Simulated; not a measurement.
Fm11+, 89 electrons, occupied as [Xe] 4f14 5d10 5f7.5 6s1.5 6p2 (fractional occupations, a model configuration). Calculated with a radial shooting solver on a logarithmic mesh with Libxc functionals: scalar-relativistic Kohn-Sham, B86b exchange with PBE correlation, spin-polarised, spherical densities, point nucleus; open shells are filled with parallel spins first (spin-orbit coupling, left out, can overturn this in heavy ions).

Normalised radial functions P(r) = r R(r), r in bohr:

```
   r/bohr * 5f down (the largest magnitude, 1.05, reaches the edge; | marks zero)
0.0005785                             *
0.0008982                             *
 0.001384                             *
 0.002148                             *
 0.003336                             *
 0.005138                             *
 0.007978                             *
  0.01239                             *
  0.01908                             *
  0.02963                             *
  0.04563                             |*
  0.07085                             |   *
     0.11                             |        *
   0.1695                             |               *
   0.2631                             |            *
   0.4053                        *    |
   0.6293  *                          |
   0.9771  *                          |
    1.505                 *           |
    2.337                           * |
    3.629                             *
```

5f down: eigenvalue -175.93 eV, 1 radial node at r = 0.367 bohr, <r> = 0.901 bohr, 90 % of the charge inside 1.35 bohr.

The run behind this took 0.4 s of wall time on one thread (processor not recorded).
